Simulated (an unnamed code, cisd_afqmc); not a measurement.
Species: CH$_{3}$S, charge 0, doublet. CH3S (SMILES [CH2]S, doublet).
wB97X-D3(BJ)/def2-SVP geometry:
```xyz
5

C     -0.8217     0.1786     0.7657
S      0.4735    -0.0594    -0.3446
H     -0.5880     0.7086     1.6901
H     -1.8452    -0.1082     0.5237
H     -0.2130    -0.7220    -1.2946
```
Charge 0, spin multiplicity 2.

Total energies in cc-pV(T+d)Z, 13 correlated electrons, 6 frozen orbitals. Open shells are spin-unrestricted; no spin-orbit coupling. Correlated methods leave the cores frozen. No relativity. The Monte Carlo rows (phaseless AFQMC, CISD trial, step 0.005/hartree) carry one-sigma bars that omit the constraint's bias. Outlying blocks are dropped, and bars are widened where a walk drifts. Over all cases where full CI ran beside it in this data, AFQMC minus full CI had a median of +0.1 mEh and passed +0.4 mEh in a tenth of the cases.

| method | program | energy (Eh) | minus AFQMC/CISD (mEh) |
|---|---|---|---|
| HF | unnamed code | -437.13102 | 379.8 ± 0.3 |
| MP2 | unnamed code | -437.45960 | 51.3 ± 0.3 |
| CCSD | unnamed code | -437.49444 | 16.4 ± 0.3 |
| CCSD(T) | unnamed code | -437.50951 | 1.4 ± 0.3 |
| AFQMC/CISD | cisd_afqmc | -437.5109 ± 0.0003 | 0.0 |

The unnamed code is a program for electronic structure.
